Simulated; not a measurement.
Reactions of CH₈O₂Si₂, SMILES `C[Si](O)(O)[SiH3]`.

Gas-phase electronic energies from the program, PBE0-D4/def2-TZVP geometries. CCSD(T)/CBS is the MP2 limit (def2-TZVPP, def2-QZVPP) plus CCSD(T) − MP2 in def2-TZVPP, frozen cores. This one scheme is used for every species, atoms too. Double bonds are as drawn, so ΔE can hold a change between cis and trans. No spin–orbit coupling; open shells (•) take unrestricted orbitals. Spin–orbit coupling would lower the free atoms: a little for C, O, Si. Bonds to Ti are less sure, by a few kJ/mol each and by 10 to 20 or more in all where they break to atoms, as the def2 sets lack core-valence functions. Scalar relativity is left out up to krypton. One conformer a species, not always the lowest.

```
                                                                                         reaction  MP2/CBS(def2) (kJ/mol)
                                           `C[Si](O)(O)[SiH3]` + HCl → `C[Si](O)([SiH3])Cl` + H₂O                     -18
                                            `C[Si](O)(O)[SiH3]` + CH₄ → `C[Si](C)(O)[SiH3]` + H₂O                     105
`C[Si](O)(O)[SiH3]` + `[OH][Ti]([SH])([Cl])[Cl]` → `C[O][Ti]([SH])([Cl])[Cl]` + `O[SiH](O)[SiH3]`                      78
                                               `C[Si](O)(O)[SiH3]` + H₂ → `C[SiH](O)[SiH3]` + H₂O                      92
                 `C[Si](O)(O)[SiH3]` + `F[SiH]([SiH3])S` → `O[SiH](O)[SiH3]` + `CS[SiH](F)[SiH3]`                      58
                                     `C[Si](O)(O)[SiH3]` + `N=CS` → `[SiH3]/N=C\S` + `C[SiH](O)O`                     -64
                                                          `C[Si](O)(O)[SiH3]` → `CO[SiH2]O[SiH3]`                     -13
                          `C[Si](O)(O)[SiH3]` + `N/C=C(\N)F` → `C[Si](N)(O)[SiH3]` + `N/C(F)=C\O`                      59
                                                   `C[Si](O)(O)[SiH3]` → C• + 8 H• + 2 O• + 2 Si•                    4754
                                                `C[Si](O)(O)[SiH3]` + H–F → `C[Si](O)(O)F` + SiH₄                    -186
```

Task: Give the CCSD(T)/CBS values in the same order. (Estimate.)

Result: Computed: -12, 105, 76, 86, 58, -54, -12, 56, 4703, -183 kJ/mol.

Largest T1 diagnostic: 0.026, for `[OH][Ti]([SH])([Cl])[Cl]`, so its coupled-cluster energy is less sure.

Wall times of runs on species here (2 to 15 atoms): PBE0-D4/def2-TZVPP single point (23 runs), 0.05 to 8 s each on 2 to 4 threads, plus one NVIDIA H100 GPU for 4 of the runs; CCSD(T)/def2-TZVPP single point (23 runs), 0.1 s to 5 min each on 2 to 4 threads, plus one NVIDIA H100 GPU for 6 of the runs; MP2/def2-QZVPP single point (14 runs), 5.5 to 42 s each on 2 to 4 threads, plus one NVIDIA H100 GPU for 4 of the runs; PBE0-D4/def2-TZVP vibrational analysis (16 runs), 0.15 s to 3.6 min each on 2 to 4 threads, plus one NVIDIA H100 GPU for 2 of the runs. They ran on various AMD EPYC, Arm Neoverse and Intel Xeon processors (where recorded). Some hosts and some GPUs were shared with other jobs. The program was a development build.
